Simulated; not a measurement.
The numbers below are computed, except where a source is named.
All-electron atom: Ra33+ in [Kr] 4d10 4f9 (the NIST ground configuration).

Code: a radial shooting solver on a logarithmic mesh with Libxc functionals. Model: Dirac Kohn-Sham, PBEsol, spin-unpolarised, spherical densities, finite nucleus; open shells are shared between the two j in proportion to 2j + 1; Fermi nuclear charge, rms radius 5.7211 fm.

Energy parts (hartree):
part                       energy
total                 -24475.4576
kinetic                29371.1058
electron-nucleus      -60308.0974
Hartree                 6852.1585
exchange-correlation    -390.6245

Orbitals (lengths in bohr, moments of r in powers of bohr):
1s1/2: occ. 2; eigenvalue (hartree) -3858.683; <1/r> 113.4
2s1/2: occ. 2; eigenvalue (hartree) -742.1107; <1/r> 28.41
2p1/2: occ. 2; eigenvalue (hartree) -716.7270; <1/r> 28.39
2p3/2: occ. 4; eigenvalue (hartree) -603.7123; <1/r> 21.65
3s1/2: occ. 2; eigenvalue (hartree) -214.3769; <1/r> 10.41
3p1/2: occ. 2; eigenvalue (hartree) -202.7702; <1/r> 10.32
3p3/2: occ. 4; eigenvalue (hartree) -176.8995; <1/r> 8.553
3d3/2: occ. 4; eigenvalue (hartree) -158.0709; <1/r> 8.451
3d5/2: occ. 6; eigenvalue (hartree) -152.6933; <1/r> 8.078
4s1/2: occ. 2; eigenvalue (hartree) -80.71939; <1/r> 4.583
4p1/2: occ. 2; eigenvalue (hartree) -75.52322; <1/r> 4.488
4p3/2: occ. 4; eigenvalue (hartree) -68.41774; <1/r> 3.888
4d3/2: occ. 4; eigenvalue (hartree) -60.01999; <1/r> 3.734
4d5/2: occ. 6; eigenvalue (hartree) -58.63598; <1/r> 3.608
4f5/2: occ. 3.85714; eigenvalue (hartree) -47.84908; <1/r> 3.387
4f7/2: occ. 5.14286; eigenvalue (hartree) -47.47039; <1/r> 3.342

The highest occupied level is 4f7/2 at -1291.7 eV. For comparison, the ionisation energy in NIST's Atomic Spectra Database is 1320 eV (theoretical). In exact Kohn-Sham theory the highest level is minus the ionisation energy, but local and semilocal functionals leave it too shallow, through self-interaction and a potential that decays too fast; potentials with the right tail come closer. The electron density at the nucleus is 4.42e+06 e/bohr^3.

Beside tabulated values, note that spin-unpolarised runs miss the spin-polarisation part of the exchange energy of open shells.

The calculation behind this took 0.12 s (wall time) on one thread (processor not recorded).
